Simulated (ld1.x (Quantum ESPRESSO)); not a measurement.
Pseudopotential generation for mendelevium (Md): PAW, PBE, scalar-relativistic.

- Element: Md
- Generator: ld1.x (Quantum ESPRESSO) 7.5
- Type: PAW
- Functional: PBE
- Relativity: scalar-relativistic
- Frozen core: [Xe] 4f14 5d10
- Valence charge: 23
- Reference configuration: 5f13 6s2 6p6 6d0 7s2 7p0
- Partial waves: 6s (bound): rcut 1.55, rcutus 1.90 bohr; 7s (bound): rcut 1.55, rcutus 1.90 bohr; 6p (bound): rcut 2.65, rcutus 2.95 bohr; 7p (bound, empty): rcut 2.65, rcutus 2.95 bohr; 6d (bound, empty): rcut 3.15, rcutus 3.50 bohr; 6d channel at 0.65 Ry: rcut 3.15, rcutus 3.50 bohr; 5f (bound): rcut 0.95, rcutus 1.25 bohr; 5f channel at 3.65 Ry: rcut 0.95, rcutus 1.25 bohr
- Local potential: all-electron potential smoothed inside 0.95 bohr (lloc = -1)
- Core correction: a·sin(br)/r model core, default radius (ld1.x builds one for every PAW set, though the input has nlcc=.false.)
- Augmentation charge: BESSEL, radius 0.85 bohr

All-electron outer shells of the reference configuration (PBE, scalar-relativistic, ld1.x):

```json
{"shell": "5p", "level (eV)": "-292.17", "outermost node (bohr)": "0.35", "outermost maximum (bohr)": "0.60"}
{"shell": "5d", "level (eV)": "-141.50", "outermost node (bohr)": "0.37", "outermost maximum (bohr)": "0.67"}
{"shell": "6s", "level (eV)": "-62.01", "outermost node (bohr)": "0.65", "outermost maximum (bohr)": "1.12"}
{"shell": "6p", "level (eV)": "-25.26", "outermost node (bohr)": "0.75", "outermost maximum (bohr)": "1.38"}
{"shell": "5f", "level (eV)": "-5.39", "outermost node (bohr)": "0.36", "outermost maximum (bohr)": "0.81"}
{"shell": "7s", "level (eV)": "-4.09", "outermost node (bohr)": "1.47", "outermost maximum (bohr)": "3.15"}
{"shell": "7p", "level (eV)": "-0.81", "outermost node (bohr)": "1.97", "outermost maximum (bohr)": "5.07"}
{"shell": "6d", "level (eV)": "-0.37", "outermost node (bohr)": "0.89", "outermost maximum (bohr)": "2.48"}
```

Results:

* Ghost test: ghost state, extra bound levels that the all-electron valence spectrum of the same l lacks: d at -13.7 eV (s, p not tested); a true bound ghost makes a file unfit for plane-wave use (spherical-Bessel basis up to 400 Ry, 20 bohr box)
* Configuration tests: test run stopped at test 3 of 7 (negative rho)
* Lowest eigenvalue of the overlap operator: -1.31 (p channel); it is negative, so in a basis up to 400 Ry S is not positive definite and the file is unfit for use

Note: ghost state, extra bound levels that the all-electron valence spectrum of the same l lacks: d at -13.7 eV (s, p not tested). A true bound ghost makes a file unfit for plane-wave use. Its overlap operator is not positive definite in a basis up to 400 Ry (lowest eigenvalue s -0.18, p -1.31), so the file is unfit for use: the generalised eigenproblem breaks down once the basis is large enough, and its test numbers describe a broken file.

Generation and tests took about 3.2 s on one core of a shared server CPU.
